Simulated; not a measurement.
The gradient vanishes at this geometry of Mo2O3 (point group C2v).

```xyz
5

Mo     1.0500    -0.3301     0.0000
Mo    -0.8098     0.7456     0.0000
O     -0.6932    -1.1985     0.0000
O      0.2264     0.3916     1.5675
O      0.2264     0.3916    -1.5675
```
Charge 0, spin multiplicity 1.

Q: A frequency calculation with PBE0-D3(BJ)/def2-TZVP with def2 ECPs, restricted follows. What does it show?

A: Minimum. Modes (cm⁻¹): 202, 354, 391, 415, 465, 511, 687, 742, 812. The finite-difference Hessian keeps the D3 coordination weights fixed. Another start of this set ends 160.8 kJ/mol lower at this level (three-dimensional, 5 bonds (1 Mo with 2 neighbours, 1 Mo with 3 neighbours, 1 O with 1 neighbour, 2 O with 2 neighbours); C1). Spin–orbit coupling is left out, which matters for heavy atoms. The multiplicity was held at 1; other spin states were not compared, and one may lie lower.
